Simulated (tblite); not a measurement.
Task: What does the GFN2-xTB structure of `C=CC[P@@H](=O)c1cccs1` look like in three dimensions?

Result: 
```
atom  x, y, z in Å
C1     3.6566   -0.1241   -1.0079
C2     2.8623    0.0812    0.0267
C3     1.4793    0.6297   -0.0830
P4     0.3578   -0.8047    0.1716
O5     0.5054   -1.4853    1.4561
C6    -1.3077   -0.2243   -0.1550
C7    -2.3790   -0.3855    0.6757
C8    -3.5608    0.1806    0.1568
C9    -3.3698    0.7616   -1.0568
S10   -1.7456    0.6326   -1.5950
H11    4.6376   -0.5518   -0.8951
H12    3.3622    0.1400   -2.0113
H13    3.1700   -0.1954    1.0258
H14    1.2715    1.3493    0.7148
H15    1.2960    1.0866   -1.0557
H16    0.6521   -1.6043   -0.9354
H17   -2.3004   -0.8960    1.6189
H18   -4.5095    0.1561    0.6623
H19   -4.0879    1.2627   -1.6754
```

Any rigid rotation of these coordinates is as good. Atoms count from 1 in this order. The 5-membered ring C6–C7–C8–C9–S10 has internal angles of 90.9° to 112.7°; it is planar, 0.00 Å rms from its mean plane, widest ring torsion 0°. Of the pairs four or more bonds apart, H12···H15 is among the closest relative to their van der Waals radii: 2.47 Å, 103 % of the sum of Bondi's values. P4 (phosphoryl phosphorus) is distorted tetrahedral (angles from 102.0° to 115.1°). The 5 C–C bonds span 1.320 Å (C1=C2, drawn double) to 1.492 Å (C2–C3, drawn single), a spread of 0.172 Å.

Bonds between heavy atoms (Å): C1=C2 1.320, C2–C3 1.492, C3–P4 1.838, P4=O5 1.461, P4–C6 1.794, C6–C7 1.365, C7–C8 1.409, C8–C9 1.359, C9–S10 1.716, C6–S10 1.732.

Computed geometry: GFN2-xTB, gas phase.

Point group: C1 (no symmetry element, even within 0.4 Å). Its GFN2-xTB frequencies are all real (lowest 32 cm⁻¹). One conformer, not necessarily the lowest (C1–C2–C3–P4 105°, C2–C3–P4–O5 59°, C3–P4–C6–C7 -129°).
